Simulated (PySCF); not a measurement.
**InMe2(sacsac): 2 charge schemes on one density**

Species: InMe2(sacsac), C7H13InS2.
Structure used (PBE0-D3(BJ)/def2-SVP), in Å, numbered top down from 1:
```xyz
23
C7H13InS2 angstrom
In     2.0390    0.0798    0.1893
C      1.8855   -0.8413    2.1366
H      0.8239   -0.9155    2.4135
H      2.4129   -0.2491    2.8987
H      2.3176   -1.8528    2.1155
C      3.6594    0.8234   -1.0266
H      3.3423    0.8514   -2.0786
H      4.5526    0.1887   -0.9370
H      3.9230    1.8441   -0.7122
S      0.2574    1.9506    0.1716
C     -1.2714    1.2313    0.1895
C     -2.3857    2.1543    0.6133
C     -1.6827   -0.0567   -0.1858
C     -1.0753   -1.1021   -0.8909
C     -1.9971   -2.2018   -1.3495
S      0.5386   -1.3389   -1.3529
H     -2.9450    1.7028    1.4487
H     -2.0019    3.1309    0.9311
H     -3.0984    2.2994   -0.2145
H     -2.7562   -0.2163   -0.0337
H     -3.0046   -1.8249   -1.5774
H     -2.0899   -2.9495   -0.5433
H     -1.5868   -2.7184   -2.2271
```

Density: PBE0/pcSseg-1 (def2-TZVP on In) (PySCF); schemes: Mulliken and ESP-fitted. The structure is a single PBE0-D3(BJ)/def2-SVP conformer in the gas phase; no vibrational or solvent corrections. Atoms past krypton carry effective core potentials; spin–orbit coupling is left out.

Problem. Atoms with like bonding are taken together and averaged. At which atom do the 2 schemes differ most?

Solution. At C11/C14: from -0.332 (Mulliken) to +0.255 e (ESP-fitted), 0.587 e apart.

Problem. For which atoms does the sign change between the 2 schemes (beyond +0.03 e in one, beyond −0.03 e in another)?

Solution. C11/C14. Atomic charges aren't observables, and each scheme defines them in its own way.

Problem. Do the Mulliken and ESP-fitted schemes agree on where the charge is highest?

Solution. All schemes agree: Mulliken In1 (+0.550); ESP-fitted In1 (+0.952).

Problem. Tabulate the Mulliken and ESP-fitted charges.

Solution. In e; atoms taken as equivalent share a row and are averaged (×n: the atom named and its like, n in all):

```json
{"atom": "In1", "environment": "indium bonded to 2 C and 2 S", "Mulliken": "+0.550", "ESP-fitted": "+0.952"}
{"atom": "C2/C6", "environment": "carbon bonded to In and 3 H", "Mulliken": "-0.587", "ESP-fitted": "-0.844"}
{"atom": "H3 (×6)", "environment": "hydrogen on C2", "Mulliken": "+0.147", "ESP-fitted": "+0.181"}
{"atom": "S10/S16", "environment": "sulfur bonded to C and In", "Mulliken": "-0.105", "ESP-fitted": "-0.349"}
{"atom": "C11/C14", "environment": "carbon bonded to 2 C and S", "Mulliken": "-0.332", "ESP-fitted": "+0.255"}
{"atom": "C12/C15", "environment": "carbon bonded to C and 3 H", "Mulliken": "-0.188", "ESP-fitted": "-0.409"}
{"atom": "C13", "environment": "carbon bonded to 2 C and H", "Mulliken": "+0.025", "ESP-fitted": "-0.355"}
{"atom": "H17 (×6)", "environment": "hydrogen on C12", "Mulliken": "+0.145", "ESP-fitted": "+0.142"}
{"atom": "H20", "environment": "hydrogen on C13", "Mulliken": "+0.095", "ESP-fitted": "+0.161"}
```

Mean size of the charges over all atoms: ESP-fitted 0.310 e, Mulliken 0.211 e. Each set sums to the total charge, 0, to within 0.001 e. The ESP scheme fits charges at the nuclei, held to the total charge, to the electrostatic potential on points at 1.4 to 2.0 times the van der Waals radii. The Mulliken scheme gives each basis function's population to the atom it is centred on and halves the overlap population of two atoms between them.

Some averages cover members that differ in this geometry: C2/C6, ESP-fitted -0.976 to -0.713; H3 (×6), ESP-fitted +0.142 to +0.219 e.

Problem. Sum the charges by element, for elements with more than one atom.

Solution. 
```
element  atoms  Mulliken  ESP-fitted
      C      7    -2.190      -2.353
      H     13    +1.849      +2.100
      S      2    -0.210      -0.699
```

Problem. How many electrons does the Mulliken scheme count on C12?

Solution. Its own charge is -0.192 e, so Z − q = 6.192.

Run time: the PBE0/pcSseg-1 In:def2-TZVP NMR shielding run behind this (23 atoms in its input) took 2.2 min (wall time) on one thread of Arm Neoverse V1, with a peak memory of 1.6 GiB. The host was shared with other jobs, which can slow a run.
